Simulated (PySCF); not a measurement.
H$_{6}$N$_{2}$Si (SMILES N[SiH2]N), singlet, at a GFN2-xTB geometry; DF-MP2/def2-SVP run with PySCF.

Starting point, a job that works:

PySCF was given this input:
```python
from pyscf import gto, scf, mp

mol = gto.M(
    atom='''
Si   -0.07935889    0.43365983    0.23877745
N     1.50608853   -0.17033175   -0.05785180
N    -1.31121810   -0.64855132   -0.32066370
H    -0.26976842    0.48783859    1.68479745
H    -0.07973129    1.75450778   -0.40247761
H     1.75531753   -1.06241727    0.33701766
H     1.89583025   -0.09071790   -0.98247095
H    -2.26470800   -0.47171021   -0.04963590
H    -1.29000871   -0.95655713   -1.28050652
''',
    basis='def2-svp',
    verbose=4,
)

mf = scf.RHF(mol)
mf = mf.density_fit(auxbasis='def2-universal-jkfit')
mf.kernel()

pt = mp.MP2(mf, frozen=7)
pt.kernel()
print('E(MP2) = %.10f' % pt.e_tot)
```

It converges to -401.64426 Eh.

Edit:
```diff
-pt = mp.MP2(mf, frozen=7)
+pt = mp.MP2(mf)
 pt.kernel()
+pt.frozen = 7
 print('E(MP2) = %.10f' % pt.e_tot)
```

Q: What happens when this is run?

A: frozen was set behind kernel(). The run ends without an error, but with the wrong result: -401.66033 Eh against -401.64426 Eh for the correct input (-10.08 kcal/mol). Signs: MP2 correlation energy -0.4621 Eh in place of -0.4460 Eh.

Edit:
```diff
-pt = mp.MP2(mf, frozen=7)
+pt = mp.MP2(mf, frozen=[1, 2, 3, 4, 5, 6, 7])
 pt.kernel()
```

Q: What happens when this is run?

A: The frozen orbitals were listed from 1, but PySCF counts from 0. The run ends without an error, but with the wrong result: -401.58684 Eh against -401.64426 Eh for the correct input (36.03 kcal/mol). Signs: MP2 correlation energy -0.3886 Eh in place of -0.4460 Eh.

Edit:
```diff
 pt.kernel()
-print('E(MP2) = %.10f' % pt.e_tot)
+print('E(MP2) = %.10f' % pt.e_corr)
```

Q: What happens when this is run?

A: pt.e_corr was printed as the total energy. The run ends without an error and prints the correlation energy, -0.44601 Eh, under the name of the total, which is -401.64426 Eh.

Edit:
```diff
-pt = mp.MP2(mf, frozen=7)
+pt = mp.MP2(mf)
 pt.kernel()
```

Q: What happens when this is run?

A: frozen was left out, so core electrons are correlated in a valence basis. The run ends without an error, but with the wrong result: -401.66033 Eh against -401.64426 Eh for the correct input (-10.08 kcal/mol). Signs: MP2 correlation energy -0.4621 Eh in place of -0.4460 Eh.
